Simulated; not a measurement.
The xenon ion Xe4+, 50 electrons, occupied as [Kr] 4d10 5s2 5p1 6p1 (not the ground configuration). Method: scalar-relativistic Kohn-Sham, LDA (Slater exchange, Perdew-Wang correlation), spin-polarised, spherical densities, point nucleus; open shells are filled with parallel spins first (spin-orbit coupling, left out, can overturn this in heavy ions); computed with a radial shooting solver on a logarithmic mesh with Libxc functionals.

X-ray form factor f0, the Fourier transform of the density (f0(0) = 50):

sin(theta)/lambda (1/angstrom)  f0 (electrons)
0.05                                    49.263
0.1                                     47.433
0.15                                    45.158
0.2                                     42.739
0.25                                    40.220
0.3                                     37.660
0.4                                     32.834
0.5                                     28.741
0.6                                     25.393
0.8                                     20.601
1                                       17.582
1.25                                    14.855
1.5                                     12.452
2                                        8.531

Cost: the run behind this took 0.34 s of wall time on one thread (processor not recorded).
